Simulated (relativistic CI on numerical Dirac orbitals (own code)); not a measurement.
Rn XXVII: sensitivity of the levels to the model

Base calculation: Dirac-Coulomb-Breit CI, orbitals from a KLI potential per configuration, QED by a radiative potential, unscaled Slater integrals.

Configurations in the expansion (outside the closed core [Kr]): 4d¹⁰4f¹⁴, 4d¹⁰4f¹³5s, 4d¹⁰4f¹²5s², 4d¹⁰4f¹³5p, 4d¹⁰4f¹²5s5p, 4d¹⁰4f¹²5p², 4d¹⁰4f¹²5s5d, 4d¹⁰4f¹³5d, 4d¹⁰4f¹²5p5d, 4d⁹4f¹³5s², 4d⁹4f¹⁴5s, 4d¹⁰4f¹³5f, 4d¹⁰4f¹³6s, 4d⁹4f¹³5s5p, 4d¹⁰4f¹²5d², 4d¹⁰4f¹³6p. Levels of other configurations are missing.

Variants: (1) QED terms removed; (2) one mean potential for all configurations. Shifts of the energy above 4d¹⁰4f¹⁴ ¹S0, in cm⁻¹, for the lowest level and the first level of each name with at least 55 % of one term (blank where a level changes its place among those of its configuration and J or its character, or is not in the variant):

| Level | Base | Δ(1) | Δ(2) |
| --- | --- | --- | --- |
| 4d¹⁰4f¹⁴ ¹S0 | 0 | 0 | 0 |
| 4d¹⁰4f¹³5s ³F°4 | 686328 | -5363 | -8891 |
| 4d¹⁰4f¹³5s ³F°2 | 744520 | -5577 | -8894 |
| 4d¹⁰4f¹³5p ³D3 | 1141396 | -910 | -8891 |
| 4d¹⁰4f¹³5p ³G3 | 1201397 | -1118 | -8840 |
| 4d¹⁰4f¹²5s² ³H6 | 1424669 | -10899 | +4510 |
| 4d¹⁰4f¹²5s² ³F4 | 1437296 | -10889 | +4304 |
| 4d¹⁰4f¹²5s² ³H5 | 1479416 | -11106 | +5363 |
| 4d¹⁰4f¹²5s² ³F3 | 1496192 | -11105 | +5182 |
| 4d¹⁰4f¹³5p ³G5 | 1516548 | -1140 | -8750 |
| 4d¹⁰4f¹²5s² ³P2 | 1530885 | -11108 | +4859 |
| 4d¹⁰4f¹²5s² ³P0 | 1533246 | -10941 | +3668 |
| 4d¹⁰4f¹³5p ³F4 | 1538872 | -1135 | -8703 |
| 4d¹⁰4f¹²5s² ¹I6 | 1543279 | -11094 | +4645 |

At this charge transitions that keep the count of f electrons are usually good to a few per cent. Terms inside the open d or f shell come out 10 to 20 % too wide with unscaled integrals. Levels that differ in their count of f electrons can be misplaced by several ten thousand cm⁻¹, since the correlation energy of f electrons is missing or only estimated; rates across such gaps can be off by orders of magnitude.

Ionisation energy from one configuration of each of the two ions, the ground ones as tabulated or assumed: base 899.117 eV. The NIST ASD value (theoretical) is 850 ± 40 eV. The gap of more than 2 % comes from missing correlation, or from a tabulated value that is itself an estimate.

LS names give the leading component of a level, which can be under half, so a name can repeat, a term be missing and a line seem to break the LS rules.

Cost: 3 timed runs behind this took 1.2 to 2 s of wall time each, on one thread (processor not recorded).
